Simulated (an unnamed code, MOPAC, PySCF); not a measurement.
Constitutional and geometric isomers with formula H2B2O. Isolated molecules, 0 K electronic values unless said otherwise. One relaxed conformer stands for each flexible species; it need not be the lowest. Strings in code marks are SMILES.

Quantity: vertical ionisation energy (energy after one electron is removed minus that of the parent at the parent's geometry), in eV. The restricted reference of `[H]/B=B/O` is unstable towards unrestricted orbitals. This species was run as a closed-shell singlet. Its H–B–B–O chain is nearly linear, with two electrons for two nearly degenerate π orbitals, so a triplet, not run here, is probably its ground state, and the values below are those of the singlet.

Level 1: frozen-core CCSD(T)/cc-pVQZ // B3LYP-D3(BJ)/def2-TZVP (unnamed code)
Level 2: frozen-core MP2/cc-pVQZ // B3LYP-D3(BJ)/def2-TZVP (unnamed code)
Level 3: minus the HOMO energy of HF/3-21G // B3LYP-D3(BJ)/def2-TZVP (PySCF)
Level 4: minus the HOMO energy of PM6 // B3LYP-D3(BJ)/def2-TZVP (MOPAC)

| species | level 2 | level 3 | level 4 |
|---|---|---|---|
| `BB=O` (linear B–B–O) | 13.35 | 13.63 | 11.37 |
| `B1BO1` | 10.24 | 10.73 | 9.18 |
| `[H]/B=B/O` (B–B–O–H torsion 180°) | 7.45 | 7.12 | 6.55 |

Q: What does level 1 give for each, and how far do the other levels lie from it on average?

A: 
- `BB=O` (linear B–B–O): 12.95
- `B1BO1`: 10.28
- `[H]/B=B/O` (B–B–O–H torsion 180°): 7.61
Mean absolute difference from level 1, which has limits of its own, over these rows (drawn at random from the members that have all these levels): level 2 0.201 eV, level 3 0.54 eV, level 4 1.24 eV.
